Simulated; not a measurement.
Species: C5+. Configuration: 1s1.

All-electron calculation, Dirac Kohn-Sham, PBEsol, spin-unpolarised, spherical densities, finite nucleus; Fermi nuclear charge, rms radius 2.4702 fm. Program: a radial shooting solver on a logarithmic mesh with Libxc functionals.

Energy parts (hartree):
total: -17.60252
kinetic: 17.59761
electron-nucleus: -35.60239
Hartree: 1.84810
exchange-correlation: -1.44583

Orbitals (lengths in bohr, moments of r in powers of bohr):
orbital  occ.  eigenvalue (hartree)  <1/r>    <r^2>  small-component weight
1s1/2       1             -16.16009  5.934  0.08646                4.68e-04

The highest occupied level is 1s1/2 at -439.74 eV. Summed over all electrons, <r^2> = 0.08646 bohr^2, which gives a Langevin (diamagnetic) susceptibility term of -0.0685 x 10^-6 cm^3/mol.

The calculation behind this took 0.04 s of wall time on one thread (processor not recorded).
